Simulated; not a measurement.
`CC(C)[NH][AlH][F]` and `CC(C)NB(F)Cl` differ in one atom or group.

PBE0-D4/def2-TZVP geometries, multiplicity 1. Each molecule was computed in one conformer, which needn't be the lowest.

```csv
property,`CC(C)[NH][AlH][F]`
HOMO–LUMO gap (PBE/def2-TZVPP) / eV,4.78
size of the dipole moment (ωB97M-V/def2-TZVPP) / D,2.15
HOMO–LUMO gap (PBE0/def2-TZVPP) / eV,6.84
HOMO energy (PBE/def2-TZVPP) / eV,-5.75
HOMO energy (B3LYP/def2-TZVPP) / eV,-6.83
size of the dipole moment (B3LYP/def2-TZVPP) / D,2.22
```

(1) Give the same properties after the change, and the shifts. (An estimate is asked.)

Results:

(1) The calculation gave: 
```csv
property,`CC(C)NB(F)Cl`,shift
HOMO–LUMO gap (PBE/def2-TZVPP) / eV,6.38,1.60
size of the dipole moment (ωB97M-V/def2-TZVPP) / D,2.98,0.83
HOMO–LUMO gap (PBE0/def2-TZVPP) / eV,8.53,1.69
HOMO energy (PBE/def2-TZVPP) / eV,-6.47,-0.72
HOMO energy (B3LYP/def2-TZVPP) / eV,-7.59,-0.76
size of the dipole moment (B3LYP/def2-TZVPP) / D,3.02,0.80
```

With PBE0 the HOMO falls by 0.78 eV and the LUMO rises by 0.91 eV, so the gap widens by about 1.69 eV. PBE moves the HOMO by -0.72 eV and ωB97M-V by -0.74 eV. Dipoles are sizes alone; their direction can turn.

B3LYP here is the variant with VWN-RPA as its local correlation; programs differ in this.

Positive LUMOs are unbound, so they and the gaps depend on the basis.

Wall times of runs on species here (15 atoms): PBE0-D4/def2-TZVPP single point (2 runs), 2.3 to 22 s each; wB97M-V/def2-TZVPP single point (2 runs), 3.5 to 35 s each; PBE0-D4/def2-TZVP relaxation (2 runs), 20 to 54 s each. They ran on one NVIDIA H100 GPU, with 2 threads of AMD EPYC 7R13. The hosts and some GPUs were shared, and the program was a development build.
